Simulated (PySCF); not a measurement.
# Run times: darmstadtium in even-tempered 17s14p7d4f4g

Measured wall times of calculations with PySCF 2.14 in an uncontracted even-tempered set (17 s from 14 bohr⁻², ratio 2.5; 14 p from 19 bohr⁻², ratio 2.5; 7 d from 33 bohr⁻², ratio 2.5; 4 f from 89 bohr⁻², ratio 2.7; 4 g from 130 bohr⁻², ratio 2.7), with scalar relativity by spin-free X2C-1e, run from one Python driver. Hardware: 1 thread of Neoverse-N1 on a shared host, 1.3 GiB allowed. The two-electron integrals over 158 functions were computed once and kept in memory (2.6 CPU seconds with the set-up); the times below exclude them. Kohn-Sham runs start from converged Hartree-Fock orbitals.

Launch command (the driver calls PySCF for each step listed in the task file):

```bash
OMP_NUM_THREADS=1 python atomrun3.py TASK.json OUT
```

| species | step | iterations | wall time (s) |
| --- | --- | --- | --- |
| Ds⁷⁴⁺ [Kr] | UHF with spin-orbit constants | 1 | 33 |
| Ds⁷⁴⁺ [Kr] | LDA | 5 | 2.9 |
| Ds⁷⁴⁺ [Kr] | PBE | 4 | 3.2 |
| Ds⁷⁴⁺ [Kr] | PBE0 | 3 | 5.6 |
| Ds⁷⁴⁺ [Kr] | r2SCAN | 4 | 7.9 |
| Ds⁷⁴⁺ [Kr] | PW91 | 4 | 3.2 |
| Ds⁷⁴⁺ [Kr] | BHandHLYP | 4 | 6.8 |
| Ds⁷⁴⁺ [Kr] | MP2 (26 electrons) |  | 13 |
| Ds⁷⁵⁺ [Ar] 3d10 4s2 4p5 | UHF with spin-orbit constants | 4 | 33 |

Peak memory of the process: 1.5 GiB. Times on a shared host vary from run to run.
